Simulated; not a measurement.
Consider the hydrogenolysis of a B–O bond: `OB([SiH3])OCF` + H₂ → `OB[SiH3]` + `OCF`.

Isolated molecules relaxed with PBE0-D4/def2-TZVP; ΔE leaves out vibrations. CCSD(T)/CBS adds triple-zeta CCSD(T) − MP2 to the extrapolated MP2 energy (def2 sets, frozen cores). This one scheme is used for every species. DFT in def2-TZVPP. B3LYP here is the variant with VWN-RPA as its local correlation; programs differ in this. Each species was taken in one conformer, which may not be the lowest.

`OB([SiH3])OCF`:

Cartesian coordinates in Å:
```
O -0.393 0.225 1.562
B -0.127 0.341 0.239
Si -0.010 2.175 -0.623
O 0.082 -0.747 -0.585
C 0.264 -2.025 -0.109
F -0.812 -2.423 0.668
H -0.560 -0.677 1.861
H 1.349 2.386 -1.196
H -0.988 2.282 -1.741
H -0.284 3.264 0.352
H 0.325 -2.706 -0.957
H 1.153 -2.094 0.528
```

H₂:

```xyz
2

H    -0.342   -0.134    0.064
H     0.342    0.134   -0.064
```

`OB[SiH3]`:

```xyz
8

O     0.198    1.819   -0.124
B     0.481    0.542   -0.464
Si   -0.495   -0.974    0.461
H     0.708    2.471   -0.614
H     1.310    0.330   -1.314
H     0.493   -1.872    1.127
H    -1.216   -1.798   -0.553
H    -1.478   -0.518    1.481
```

`OCF`:

```xyz
6

O     0.598    0.639    0.636
C    -0.076   -0.333   -0.054
F     0.135   -0.214   -1.414
H     0.178    1.490    0.477
H    -1.162   -0.287    0.093
H     0.327   -1.296    0.262
```

Task: Is it downhill or uphill in electronic energy at CCSD(T)/CBS, and by how much? (An estimate is asked.)

Result: The calculation gave: Uphill: ΔE = +104.7 kJ/mol.

Task: What do these levels give: PBE-D4, B3LYP-D4, B2PLYP, r2SCAN, B3LYP, CCSD/CBS(def2)? (An estimate is asked.)

Result: The calculation gave: PBE-D4 102.3, B3LYP-D4 106.2, B2PLYP 101.5, r2SCAN 108.3, B3LYP 95.6, CCSD/CBS(def2) 100.1 kJ/mol.

Largest T1 diagnostic among the species: 0.014.

In def2-TZVPP, CCSD(T) changes the Hartree–Fock value by +15.2 kJ/mol (the triples alone add +4.6 kJ/mol) and MP2 changes it by +19.6 kJ/mol. The D4 term adds +10.6 kJ/mol with B3LYP and +5.9 kJ/mol with PBE0; it sums over pairs of atoms, weighted by their polarisabilities, and B3LYP, whose exchange is more repulsive, gets the larger term.

Wall-clock times of runs on species here (2 to 12 atoms): PBE-D4/def2-TZVPP single point (4 runs), 0.1 to 3.1 s each on 2 to 4 threads; PBE0-D4/def2-TZVPP single point (4 runs), 0.05 to 3.6 s each on 2 to 4 threads; B3LYP-D4/def2-TZVPP single point (4 runs), 0.1 to 6 s each on 2 to 4 threads; PBE0-D4/def2-TZVP relaxation (4 runs), 0.15 s to 1.9 min each on 2 to 4 threads; CCSD(T)/def2-TZVPP single point (4 runs), 0.1 s to 3.5 min each on 2 to 4 threads; PBE0-D4/def2-TZVP vibrational analysis (3 runs), 0.15 to 57 s each on 2 threads. They ran on Arm Neoverse V1 or Intel Xeon Platinum 8259CL (where recorded). Some hosts were shared with other jobs. The program was a development build.
